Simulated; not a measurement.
Rf, configuration [Rn] 5f14 6d2 7s2 (the NIST ground configuration). Calculated with a radial shooting solver on a logarithmic mesh with Libxc functionals: scalar-relativistic Kohn-Sham, PBE, spin-polarised, spherical densities, point nucleus; open shells are filled with parallel spins first (spin-orbit coupling, left out, can overturn this in heavy ions); hard spherical wall at 3 bohr.

Unscreened Slater integrals over Kohn-Sham orbitals (cm^-1). They are taken over the spin-up orbitals. Empty in this configuration: 7p.

| integral | value |
|---|---|
| F0(7s,7s) | 103780 |
| F0(7s,6d) | 107550 |
| G2(7s,6d) | 39681 |
| F0(7s,5f) | 125880 |
| G3(7s,5f) | 12937 |
| F0(7s,6p) | 114430 |
| G1(7s,6p) | 21176 |
| F0(7s,7p) | 104000 |
| G1(7s,7p) | 58434 |
| F0(6d,6d) | 113740 |
| F2(6d,6d) | 66799 |
| F4(6d,6d) | 47091 |
| F0(6d,5f) | 133230 |
| F2(6d,5f) | 46734 |
| F4(6d,5f) | 25190 |
| G1(6d,5f) | 23216 |
| G3(6d,5f) | 19008 |
| G5(6d,5f) | 14780 |
| F0(6d,6p) | 122530 |
| F2(6d,6p) | 65976 |
| G1(6d,6p) | 75899 |
| G3(6d,6p) | 49239 |
| F0(6d,7p) | 107830 |
| F2(6d,7p) | 54751 |
| G1(6d,7p) | 21811 |
| G3(6d,7p) | 22584 |
| F0(5f,5f) | 209370 |
| F2(5f,5f) | 103810 |
| F4(5f,5f) | 67881 |
| F6(5f,5f) | 49904 |
| F0(5f,6p) | 157250 |
| F2(5f,6p) | 66340 |
| G2(5f,6p) | 39910 |
| G4(5f,6p) | 29897 |
| F0(5f,7p) | 130760 |
| F2(5f,7p) | 45670 |
| G2(5f,7p) | 15402 |
| G4(5f,7p) | 14650 |
| F0(6p,6p) | 137140 |
| F2(6p,6p) | 76232 |
| F0(6p,7p) | 116330 |
| F2(6p,7p) | 53503 |
| G0(6p,7p) | 11891 |
| G2(6p,7p) | 19143 |
| F0(7p,7p) | 105080 |
| F2(7p,7p) | 54146 |

Derived for the open shells (J is the average intra-shell exchange parameter used in DFT+U). 6d: Racah B = F2/49 - 5 F4/441 = 829.3 cm^-1, C = 35 F4/441 = 3737 cm^-1, C/B = 4.51, F4/F2 = 0.705, J = (F2 + F4)/14 = 8135 cm^-1.

Run time: the calculation behind this took 0.38 s of wall time on one thread (processor not recorded).
